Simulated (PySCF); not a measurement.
# Ions at one geometry of [La(mal)]2+

PySCF 2.14.0, RKS PBE0, La def2-SVP with ECP46, O def2-SVP, C def2-SVP, H def2-SVP; non-relativistic Hamiltonian with scalar-relativistic core potentials where named; density fitting; no spin-orbit coupling; singlets restricted, open shells unrestricted. The geometry is relaxed for charge +2, singlet, vacuum:

```xyz
9

La    0.0000    0.0000   -0.6710
O     1.3263    0.0000    1.0709
O    -1.3263    0.0000    1.0709
C     1.2214    0.0000    2.3645
C    -1.2214    0.0000    2.3645
C     0.0000    0.0000    3.0348
H     2.1708    0.0000    2.9223
H    -2.1708    0.0000    2.9223
H     0.0000    0.0000    4.1271
```

Energies count from the relaxed state; an electron taken off or put on is at rest in vacuum. Charges and spins are Mulliken's.

```json
{"state": "charge +2, singlet, vacuum", "energy (eV)": "0.00", "spin squared": "0.00", "charge on La1 (e)": "1.87", "spin on La1 (e)": "0.00", "dipole about the centre of mass (D)": "1.88"}
{"state": "charge +3, doublet, vacuum", "energy (eV)": "18.50", "spin squared": "0.76", "charge on La1 (e)": "2.14", "spin on La1 (e)": "0.02", "dipole about the centre of mass (D)": "5.40"}
```

Problem. What does the state charge +1, doublet, vacuum give?

Solution. energy (eV) -10.17, spin squared 0.76, charge on La1 (e) 1.32, spin on La1 (e) 0.67, dipole about the centre of mass (D) 4.57.

With an electron taken off (doublet) the charges change, summed by element, by La +0.27 e, O +0.15 e, C +0.34 e, H +0.24 e. The vertical ionisation energy is 18.50 eV, against −ε(HOMO) = 16.45 eV of the relaxed state. The level lies 2.1 eV too high, as is usual for semilocal functionals and global hybrids, which keep a self-interaction error.

With an electron put on (doublet) the charges change, summed by element, by La -0.55 e, O -0.03 e, C -0.20 e, H -0.22 e. The vertical electron affinity is 10.17 eV, against −ε(LUMO) = 12.08 eV of the relaxed state.

Open shells may have lower solutions than those found.

Timing: 4 timed runs behind this (inputs of 9 atoms) took 4.8 to 34 s of wall time each, on 2 threads of Arm Neoverse V1. The hosts were shared with other jobs, which can slow a run.
